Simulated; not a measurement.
Program: an electronic-structure code.

Input:

```yaml
crystal:
  lattice:
    - [7.67918, 0.0, 0.0]
    - [0.0, 7.67918, 0.0]
    - [0.0, 0.0, 20.219735]
  atoms:
    - { symbol: H, position: [0.409392, 0.0, 0.0494566] }
    - { symbol: H, position: [0.090608, 0.0, 0.0494566] }
    - { symbol: H, position: [0.909392, 0.0, 0.0494566] }
    - { symbol: H, position: [0.590608, 0.0, 0.0494566] }
    - { symbol: H, position: [0.409392, 0.5, 0.0494566] }
    - { symbol: H, position: [0.090608, 0.5, 0.0494566] }
    - { symbol: H, position: [0.909392, 0.5, 0.0494566] }
    - { symbol: H, position: [0.590608, 0.5, 0.0494566] }
    - { symbol: Si, position: [0.25, 0.0, 0.0922613] }
    - { symbol: Si, position: [0.75, 0.0, 0.0922613] }
    - { symbol: Si, position: [0.25, 0.5, 0.0922613] }
    - { symbol: Si, position: [0.75, 0.5, 0.0922613] }
    - { symbol: Si, position: [0.25018292, 0.25011349, 0.1543787] }
    - { symbol: Si, position: [0.7504155, 0.24898808, 0.15697622] }
    - { symbol: Si, position: [0.24983062, 0.74976507, 0.15992422] }
    - { symbol: Si, position: [0.74986571, 0.75105563, 0.15943321] }
    - { symbol: Si, position: [0.00515354, 0.2481348, 0.22025722] }
    - { symbol: Si, position: [0.49550227, 0.24798157, 0.22005422] }
    - { symbol: Si, position: [-0.00119251, 0.75295811, 0.22723521] }
    - { symbol: Si, position: [0.50087286, 0.75293325, 0.22721562] }
    - { symbol: Si, position: [0.01569621, 0.00768161, 0.29216725] }
    - { symbol: Si, position: [0.48377779, 0.00788054, 0.29203669] }
    - { symbol: Si, position: [-0.00075162, 0.49234029, 0.28815687] }
    - { symbol: Si, position: [0.50122239, 0.49206458, 0.28797092] }
    - { symbol: Si, position: [0.25178865, 0.20548782, 0.40952335] }
    - { symbol: Si, position: [0.74954794, 0.09108413, 0.34604498] }
    - { symbol: Si, position: [0.25038624, 0.4697168, 0.35300385] }
    - { symbol: Si, position: [0.75012352, 0.4064551, 0.34587067] }
    - { symbol: Cl, position: [0.7483158, 0.02060933, 0.44479402] }
    - { symbol: Cl, position: [0.25128596, 0.69404539, 0.41179182] }
    - { symbol: Cl, position: [0.74967071, 0.48869536, 0.44293376] }
    - { symbol: B, position: [0.24967011, 0.06833687, 0.33112364] }
magnetization:
  spin_polarized: true
basis:
  ecutwfc: 420.0
kpoints:
  mp_grid: { grid: [2, 2, 1] }
hamiltonian:
  xc: lda
  pseudopotentials: { kind: paw, paw: { folder: soft_1 } }
scf:
  occupations: { method: gaussian, width: 0.05 }
  lower_state_search: "off"
neb:
  images: 5
  f_tol: 0.03
  initial_path: idpp
  max_iterations: 23
  optimiser: lbfgs
  constraints: [{ sites: [0, 1, 2, 3, 4, 5, 6, 7, 8, 9, 10, 11] }]
  final_atoms:
    - { symbol: H, position: [0.40939201, 0.0, 0.04945663] }
    - { symbol: H, position: [0.09060797, 0.0, 0.04945663] }
    - { symbol: H, position: [0.90939198, 0.0, 0.04945663] }
    - { symbol: H, position: [0.59060795, 0.0, 0.04945663] }
    - { symbol: H, position: [0.40939201, 0.49999998, 0.04945663] }
    - { symbol: H, position: [0.09060797, 0.49999998, 0.04945663] }
    - { symbol: H, position: [0.90939198, 0.49999998, 0.04945663] }
    - { symbol: H, position: [0.59060795, 0.49999998, 0.04945663] }
    - { symbol: Si, position: [0.24999999, 0.0, 0.09226135] }
    - { symbol: Si, position: [0.74999997, 0.0, 0.09226135] }
    - { symbol: Si, position: [0.24999999, 0.49999998, 0.09226135] }
    - { symbol: Si, position: [0.74999997, 0.49999998, 0.09226135] }
    - { symbol: Si, position: [0.24617395, 0.25058782, 0.15565477] }
    - { symbol: Si, position: [0.75381139, 0.25058867, 0.1556562] }
    - { symbol: Si, position: [0.24552876, 0.74920208, 0.15986705] }
    - { symbol: Si, position: [0.7544806, 0.74920188, 0.15986752] }
    - { symbol: Si, position: [-6.8e-06, 0.23868429, 0.22326809] }
    - { symbol: Si, position: [0.49998978, 0.26962545, 0.21658398] }
    - { symbol: Si, position: [7.24e-06, 0.74850049, 0.23179593] }
    - { symbol: Si, position: [0.50000383, 0.74686212, 0.22355136] }
    - { symbol: Si, position: [4.12e-06, 0.00296624, 0.30055507] }
    - { symbol: Si, position: [0.4999973, 0.01483023, 0.27451666] }
    - { symbol: Si, position: [1.28e-05, 0.48370802, 0.2910493] }
    - { symbol: Si, position: [0.5000061, 0.500895, 0.29299382] }
    - { symbol: Si, position: [0.27352982, 0.09624065, 0.3492814] }
    - { symbol: Si, position: [0.72647938, 0.09625224, 0.34927334] }
    - { symbol: Si, position: [0.25165476, 0.40304554, 0.34826352] }
    - { symbol: Si, position: [0.74836772, 0.40304934, 0.34825936] }
    - { symbol: Cl, position: [0.50004177, -0.22106273, 0.41123891] }
    - { symbol: Cl, position: [0.23573811, 0.46654202, 0.44726042] }
    - { symbol: Cl, position: [0.7643122, 0.46650925, 0.44725918] }
    - { symbol: B, position: [0.50001519, -0.00358844, 0.3826601] }
  order_check: false
```

Command:

```bash
$ dft run input.yaml --threads 4 --pin off --max-ram 10240MiB --backend cpu --events-out ev --progress --plain --runs-dir out
```

**Question.** What happens?

**Answer.** The input was rejected before any iteration.

```
Error: 4 input errors — fix all and re-run
  1. invalid value for `neb.final_atoms`: atom 8 component z is constrained but differs between the endpoints (Δ = 1.011e-6 Å) — what is held must be identical in both
  2. invalid value for `neb.final_atoms`: atom 9 component z is constrained but differs between the endpoints (Δ = 1.011e-6 Å) — what is held must be identical in both
  3. invalid value for `neb.final_atoms`: atom 10 component z is constrained but differs between the endpoints (Δ = 1.011e-6 Å) — what is held must be identical in both
  4. invalid value for `neb.final_atoms`: atom 11 component z is constrained but differs between the endpoints (Δ = 1.011e-6 Å) — what is held must be identical in both
```
